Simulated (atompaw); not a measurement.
# Plane-wave convergence, PAW (atompaw) potential for lithium (Li)

```json
{
 "Element": "lithium (Li)",
 "Generator": "atompaw 4.2.0.5",
 "Type": "PAW",
 "Functional": "PBEsol",
 "Relativity": "non-relativistic",
 "Frozen core": "[He]",
 "Valence charge": "1",
 "Reference configuration": "2s1 2p0",
 "Partial waves": "2s (bound): rc 3.00 bohr; 2s channel at 0.25 Ry: rc 3.00 bohr; 2p (bound, empty): rc 3.00 bohr; 2p channel at 4.45 Ry: rc 3.00 bohr",
 "Local potential": "bessel scheme, radius 2.95 bohr",
 "Core correction": "smooth core density matched at 2.05 bohr",
 "Augmentation charge": "besselshape compensation charge, radius 2.50 bohr; PAW radius 3.00 bohr; waves and projectors: modrrkj vanderbiltortho"
}
```

The pseudo-atom Hamiltonian at the reference potential is diagonalised in spherical Bessel functions j_l(qr) that vanish at 20 bohr, with q² up to the cutoff. All-electron valence levels (Ry): 2s -0.2074, 2p -0.0776.

How do the lowest levels (Ry) of each channel move with the cutoff, and are there ghosts?

```tsv
cutoff (Ry)	s #1	p #1	d #1	d #2	f #1	f #2	Σ f·Δε (mRy)
8	-0.2074	-0.0775	0.0454	0.1368	0.0988	0.2227	0.0
10	-0.2074	-0.0775	0.0454	0.1368	0.0988	0.2227	0.0
400	-0.2074	-0.0775	0.0454	0.1368	0.0988	0.2227	0.0
```

Result: no extra level below or beside the all-electron valence levels (s, p, d, f tested); 10 mRy is reached at 6 Ry and 1 mRy at 6 Ry.

Run time: the atompaw run behind this took 0.28 s of wall time on one thread (processor not recorded).
